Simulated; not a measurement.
`BC(=C)C[SiH3]` + H–F → `C=C(F)C[SiH3]` + BH₃  (substitution at a C–B bond)

Computed with an electronic-structure code on PBE0-D4/def2-TZVP structures; ΔE is electronic, products minus reactants. CCSD(T)/CBS adds triple-zeta CCSD(T) − MP2 to the extrapolated MP2 energy (def2 sets, frozen cores). This one scheme is used for every species. Functionals use def2-TZVPP. One conformer a species, not always the lowest.

Is it downhill or uphill in electronic energy at CCSD(T)/CBS, and by how much? (Estimate.)

The calculation gave: Uphill: ΔE = +22.7 kcal/mol.

What do these levels give: r2SCAN-D4, PBE0-D4, ωB97X-V, B2PLYP, PBE, r2SCAN, PBE0, MP2/def2-TZVPP, SCS-MP2/def2-TZVPP, CCSD(T)/def2-TZVPP, HF/def2-QZVPP, SCS-MP2/def2-QZVPP? (Estimate.)

Computed: r2SCAN-D4 18.7, PBE0-D4 20.7, ωB97X-V 17.5, B2PLYP 19.3, PBE 19.1, r2SCAN 18.4, PBE0 19.6, MP2/def2-TZVPP 23.9, SCS-MP2/def2-TZVPP 21.3, CCSD(T)/def2-TZVPP 21.3, HF/def2-QZVPP 14.8, SCS-MP2/def2-QZVPP 22.2 kcal/mol.

Largest T1 diagnostic among the species: 0.012.

In def2-TZVPP, CCSD(T) changes the Hartree–Fock value by +6.6 kcal/mol (the triples alone add +0.9 kcal/mol) and MP2 changes it by +9.1 kcal/mol. The D4 term adds +2.1 kcal/mol with B3LYP and +1.1 kcal/mol with PBE0; it sums over pairs of atoms, weighted by their polarisabilities, and B3LYP, whose exchange is more repulsive, gets the larger term.

B3LYP here is the variant with VWN-RPA as its local correlation; programs differ in this.

Wall-clock times of runs on species here (2 to 14 atoms): PBE0-D4/def2-TZVPP single point (4 runs), 0.15 to 3 s each; CCSD(T)/def2-TZVPP single point (4 runs), 0.25 s to 3.1 min each. They ran on 2 to 4 threads of Arm Neoverse V1 or Intel Xeon 6975P-C (where recorded). Some hosts were shared, and the program was a development build.
